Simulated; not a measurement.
Reactions of C3H11BSi, SMILES `BCC[SiH2]C`.

Calculated with an electronic-structure code (gas phase, PBE0-D4/def2-TZVP geometries, no zero-point term in ΔE). CCSD(T)/CBS is the MP2 limit (def2-TZVPP, def2-QZVPP) plus CCSD(T) − MP2 in def2-TZVPP, frozen cores. This one scheme is used for every species. Functionals use def2-TZVPP. def2 core potentials past Kr. For Br, Nb outer-core shells are correlated without core-valence functions, which leaves a few kJ/mol of doubt a bond. Scalar relativity is left out up to krypton. One conformer a species, not always the lowest.

```tsv
reaction	CCSD(T)/CBS(def2) (kcal/mol)
`BCC[SiH2]C` + HCl → `BCCCl` + `C[SiH3]`	10.8
`BCC[SiH2]C` + H₂O → `BCCO` + `C[SiH3]`	18.4
`BCC[SiH2]C` + `N[SiH](F)F` → `BN[SiH](F)F` + `CC[SiH2]C`	-32.6
`BCC[SiH2]C` + `C[SiH2]Cl` → `B[SiH2]C` + `C[SiH2]CCCl`	?
`BCC[SiH2]C` + `[SiH3]CS` → `BCSC[SiH3]` + `C[SiH2]C`	-3.3
`BCC[SiH2]C` + `CC=N` → `BN=CC` + `CC[SiH2]C`	-29.1
`BCC[SiH2]C` + `[CH3][Nb](=[NH])([NH2])[F]` → `C[N]=[Nb]([CH3])([NH2])[F]` + `BCC[SiH3]`	?
`BCC[SiH2]C` + `N=C(F)S` → `B/N=C(/F)S` + `CC[SiH2]C`	?
`BCC[SiH2]C` + `OBC(F)Cl` → `C[SiH2]C(F)Cl` + `BCCBO`	3.7
`BCC[SiH2]C` + HBr → `C[SiH2]CBr` + `BC`	-0.5
```

Task: Fill in the missing values. (Best estimate.)

Result: the program gave: `BCC[SiH2]C` + `C[SiH2]Cl` → `B[SiH2]C` + `C[SiH2]CCCl`: +42.9 kcal/mol; `BCC[SiH2]C` + `[CH3][Nb](=[NH])([NH2])[F]` → `C[N]=[Nb]([CH3])([NH2])[F]` + `BCC[SiH3]`: +12.3 kcal/mol; `BCC[SiH2]C` + `N=C(F)S` → `B/N=C(/F)S` + `CC[SiH2]C`: -27.2 kcal/mol.

Largest T1 diagnostic: 0.020, for `[CH3][Nb](=[NH])([NH2])[F]`.

Wall-clock times of runs on species here (2 to 16 atoms): PBE0-D4/def2-TZVPP single point (28 runs), 0.2 to 20 s each on 2 to 4 threads, plus one NVIDIA H100 GPU for one of the runs; PBE0-D4/def2-TZVP vibrational analysis (22 runs), 0.8 s to 3.1 min each on 2 to 4 threads, plus one NVIDIA H100 GPU for one of the runs. They ran on various AMD EPYC, Arm Neoverse and Intel Xeon processors (where recorded). Some hosts and some GPUs were shared with other jobs. The program was a development build.
